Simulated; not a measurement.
Geometry (Å), basis def2-TZVPD:
```xyz
3

Hg     0.00000     0.00000     0.00000
I      0.00000     0.00000    -2.61216
I      0.00000     0.00000     2.61216
```

Output of a run of the program:

```
Functional definition: B2GP-PLYP
integrals: 0.28 GiB planned
1447 factors; integrals over basis functions are off by at most 2.5e-4 eV
mean field: 1.42 GiB planned
mean field evaluation 1: about -20336.6225 eV, gradient 1.4e1 eV
mean field evaluation 2: about -20336.7633 eV, gradient 1.5e1 eV
mean field evaluation 4: about -20337.9930 eV, gradient 1.6e0 eV
mean field evaluation 8: about -20338.0080 eV, gradient 2.0e-1 eV
mean field evaluation 16: about -20338.0084 eV, gradient 5.5e-4 eV
mean field evaluation 32: about -20338.1523 eV, gradient 7.7e-4 eV
mean field evaluation 64: about -20338.1523 eV, gradient 2.2e-6 eV
mean field -20338.15230083 eV, -747.4133113609 hartree, gradient 2.2e-6 eV, S^2 0.756868; 6 other end points of the search recorded, 0 dependent functions left out
22 core orbitals not correlated
reference -20338.15240619 eV, -747.4133152325 hartree; 13, 12 occupied and 129, 130 virtual orbitals, 1447 factors
second order -17.89743615 eV of doubles, -0.00000000 eV of singles
Total energy: -20344.59548320 eV, -747.6500939456 hartree
```

Task: Write an input that produces this run.

Result: Several could match; the one computed here: 
Input:
```yaml
crystal:
  periodic: [false, false, false]
  atoms:
    - {symbol: Hg, position_ang: [0.00000000, 0.00000000, 0.00000000]}
    - {symbol: I, position_ang: [-0.00000000, -0.00000000, -2.61216370]}
    - {symbol: I, position_ang: [0.00000000, 0.00000000, 2.61216370]}
basis:
  gaussian:
    orbitals: def2-TZVPD
hamiltonian:
  xc: {name: B2GP-PLYP}
total_charge: 1
magnetization: {spin_polarized: true, initial_magnetization: 1}
correlation: {electrons: outside_noble_gas}
```
